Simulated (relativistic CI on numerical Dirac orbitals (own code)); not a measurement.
**Electric-dipole lines of Fm89+**

Method of calculation: Dirac-Coulomb-Breit CI, KLI orbitals optimised for each configuration, model QED (radiative potential, 1s self-energy scaled to tabulated hydrogen-like ionisation energies), unscaled Slater integrals (own radial code, finite nucleus).

Configuration list (outside the closed core [Ne]): 3s, 3p, 3d, 4s, 4p, 4d, 4f, 5s, 5p, 5d, 5f, 5g, 6s, 6p, 6d, 7s, 7p. Levels of other configurations are missing.

| λ vac (nm) | Lower | Upper | A (s⁻¹) | E lower (Ry) | E upper (Ry) |
| --- | --- | --- | --- | --- | --- |
| 0.14390 | 3p ²P°3/2 [3] | 5d ²D5/2 [17] | 2.36e+14 | 141.042 | 774.311 |
| 0.14813 | 3d ²D3/2 [4] | 5f ²F°5/2 [18] | 3.24e+14 | 160.955 | 776.118 |
| 0.15369 | 3d ²D5/2 [5] | 5f ²F°7/2 [19] | 3.17e+14 | 185.636 | 778.548 |
| 0.16354 | 3p ²P°1/2 [2] | 4d ²D3/2 [9] | 2.97e+14 | 19.388 | 576.588 |
| 0.17547 | 3s ²S1/2 [1] | 4p ²P°1/2 [7] | 2.95e+14 | 0.000 | 519.330 |
| 0.20422 | 3p ²P°3/2 [3] | 4d ²D5/2 [10] | 4.51e+14 | 141.042 | 587.252 |
| 0.20922 | 3p ²P°3/2 [3] | 4d ²D3/2 [9] | 8.33e+13 | 141.042 | 576.588 |
| 0.21197 | 3d ²D3/2 [4] | 4f ²F°5/2 [11] | 9.12e+14 | 160.955 | 590.859 |
| 0.22229 | 3d ²D5/2 [5] | 4f ²F°7/2 [12] | 9.22e+14 | 185.636 | 595.579 |
| 0.22488 | 3d ²D5/2 [5] | 4f ²F°5/2 [11] | 6.04e+13 | 185.636 | 590.859 |
| 0.24601 | 3p ²P°3/2 [3] | 4s ²S1/2 [6] | 2.61e+14 | 141.042 | 511.462 |
| 0.29692 | 4p ²P°3/2 [8] | 6d ²D5/2 [26] | 5.60e+13 | 569.062 | 875.973 |
| 0.36525 | 4p ²P°1/2 [7] | 5d ²D3/2 [16] | 4.42e+13 | 519.330 | 768.819 |
| 0.39830 | 4s ²S1/2 [6] | 5p ²P°1/2 [14] | 6.33e+13 | 511.462 | 740.251 |
| 0.44398 | 4p ²P°3/2 [8] | 5d ²D5/2 [17] | 8.85e+13 | 569.062 | 774.311 |
| 0.45671 | 4d ²D3/2 [9] | 5f ²F°5/2 [18] | 1.60e+14 | 576.588 | 776.118 |
| 0.47636 | 4d ²D5/2 [10] | 5f ²F°7/2 [19] | 1.69e+14 | 587.252 | 778.548 |
| 0.48491 | 4f ²F°5/2 [11] | 5g ²G7/2 [20] | 2.76e+14 | 590.859 | 778.786 |
| 0.49355 | 4f ²F°7/2 [12] | 5g ²G9/2 [21] | 2.79e+14 | 595.579 | 780.215 |
| 0.51225 | 4d ²D5/2 [10] | 5p ²P°3/2 [15] | 2.03e+13 | 587.252 | 765.147 |
| 0.54471 | 4p ²P°3/2 [8] | 5s ²S1/2 [13] | 8.40e+13 | 569.062 | 736.356 |
| 0.55679 | 4d ²D3/2 [9] | 5p ²P°1/2 [14] | 4.45e+13 | 576.588 | 740.251 |
| 0.64370 | 3p ²P°1/2 [2] | 3d ²D3/2 [4] | 2.78e+13 | 19.388 | 160.955 |
| 0.64610 | 3s ²S1/2 [1] | 3p ²P°3/2 [3] | 3.78e+13 | 0.000 | 141.042 |
| 0.82225 | 5p ²P°3/2 [15] | 6d ²D5/2 [26] | 2.53e+13 | 765.147 | 875.973 |
| 0.94516 | 5d ²D5/2 [17] | 6p ²P°3/2 [24] | 9.92e+12 | 774.311 | 870.725 |
| 1.0215 | 5p ²P°3/2 [15] | 6s ²S1/2 [22] | 3.27e+13 | 765.147 | 854.359 |
| 1.0386 | 5d ²D3/2 [16] | 6p ²P°1/2 [23] | 2.05e+13 | 768.819 | 856.557 |
| 1.5725 | 6d ²D5/2 [26] | 7p ²P°3/2 [29] | 5.09e+12 | 875.973 | 933.924 |
| 1.5821 | 4s ²S1/2 [6] | 4p ²P°3/2 [8] | 8.94e+12 | 511.462 | 569.062 |
| 1.5915 | 4p ²P°1/2 [7] | 4d ²D3/2 [9] | 7.85e+12 | 519.330 | 576.588 |
| 1.7183 | 6p ²P°3/2 [24] | 7s ²S1/2 [27] | 1.47e+13 | 870.725 | 923.758 |
| 1.7416 | 6d ²D3/2 [25] | 7p ²P°1/2 [28] | 1.00e+13 | 872.792 | 925.115 |
| 2.0434 | 3p ²P°3/2 [3] | 3d ²D5/2 [5] | 1.12e+12 | 141.042 | 185.636 |
| 3.1651 | 5s ²S1/2 [13] | 5p ²P°3/2 [15] | 2.87e+12 | 736.356 | 765.147 |
| 3.1899 | 5p ²P°1/2 [14] | 5d ²D3/2 [16] | 2.68e+12 | 740.251 | 768.819 |
| 5.0095 | 4p ²P°3/2 [8] | 4d ²D5/2 [10] | 3.25e+11 | 569.062 | 587.252 |
| 5.5680 | 6s ²S1/2 [22] | 6p ²P°3/2 [24] | 1.13e+12 | 854.359 | 870.725 |
| 5.6126 | 6p ²P°1/2 [23] | 6d ²D3/2 [25] | 1.08e+12 | 856.557 | 872.792 |
| 6.3852 | 4d ²D3/2 [9] | 4f ²F°5/2 [11] | 9.48e+10 | 576.588 | 590.859 |
| 8.9638 | 7s ²S1/2 [27] | 7p ²P°3/2 [29] | 5.10e+11 | 923.758 | 933.924 |
| 9.9440 | 5p ²P°3/2 [15] | 5d ²D5/2 [17] | 1.14e+11 | 765.147 | 774.311 |
| 12.485 | 5d ²D3/2 [16] | 5f ²F°5/2 [18] | 4.53e+10 | 768.819 | 776.118 |
| 17.363 | 6p ²P°3/2 [24] | 6d ²D5/2 [26] | 4.74e+10 | 870.725 | 875.973 |
| 21.505 | 5d ²D5/2 [17] | 5f ²F°7/2 [19] | 9.56e+09 | 774.311 | 778.548 |

Terms are leading LS components. Brackets give the number of a level in order of energy, since labels repeat. The list gives strong lines, with weight on those to low levels, without lines whose two gauges differ by over a factor of 2.5. Levels whose partners in the same complex of configurations lie outside the list can be far off, and so can their lines. Rates are taken at the computed energies, electric ones in the length gauge.

At this charge energies of transitions that change n are usually good to better than 1 %, and those within a shell (Δn = 0) to a few per cent.

Task: From the table, what is the radiative lifetime of 5d ²D5/2?

Result: The listed rates from this level add up to about 3.25e+14 s⁻¹, 98 % of its decay; with all channels τ = 3.01e-15 s.

Timing: the run behind this needed 0.76 s of wall time on one thread (processor not recorded).
